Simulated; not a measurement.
Problem. Spin polarisation of the 5f6 shell in Pu. Start: [Rn] 5f(up 3, down 3) 7s2; electrons of 5f are moved from spin down to spin up, other shells keep equal spins. All-electron calculation, scalar-relativistic Kohn-Sham, PBE, spin-polarised, spherical densities, finite nucleus; Fermi nuclear charge, rms radius of each element as measured or else 0.836 A^(1/3) + 0.57 fm. Program: a radial shooting solver on a logarithmic mesh with Libxc functionals. Estimate the energy gained and the exchange splitting at a moment of 5 Bohr magnetons.

Solution. At moment 5 the spin-polarisation energy is -3.194 eV and the 5f exchange splitting 2.540 eV, that is 0.508 eV per Bohr magneton; E = -I m^2/4 would give I = 0.511 eV.

Of two timed runs behind this, the shorter needed 0.38 s of wall time and the longer 0.43 s, on one thread (processor not recorded).
